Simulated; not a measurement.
Po29+, configuration [Kr] 4d10 4f9. Method: scalar-relativistic Kohn-Sham, PBE, spin-polarised, spherical densities, finite nucleus; open shells are filled with parallel spins first (spin-orbit coupling, left out, can overturn this in heavy ions); Fermi nuclear charge, rms radius 5.5628 fm; computed with a radial shooting solver on a logarithmic mesh with Libxc functionals.

Normalised radial functions P(r) = r R(r), r in bohr:

```
   r/bohr * 4f up, o 4f down (the largest magnitude, 1.71, reaches the edge; | marks zero, & curves that meet)
 0.001787 &
 0.002582 &
 0.003701 &
 0.005348 &
 0.007726 &
  0.01107 &
    0.016 &
  0.02312 &
  0.03314 |&
  0.04788 | &
  0.06917 |    &
  0.09915 |           &
   0.1433 |                         &
    0.207 |                                           &
   0.2967 |                                                      &
   0.4286 |                                               &
   0.6193 |                         &
   0.8877 |      &
    1.283 |&
```

4f up: eigenvalue -1033.9 eV, 0 radial nodes, <r> = 0.379 bohr, 90 % of the charge inside 0.578 bohr. 4f down: eigenvalue -1024.8 eV, 0 radial nodes, <r> = 0.381 bohr, 90 % of the charge inside 0.581 bohr.

Timing: the calculation behind this took 0.21 s on one thread (processor not recorded).
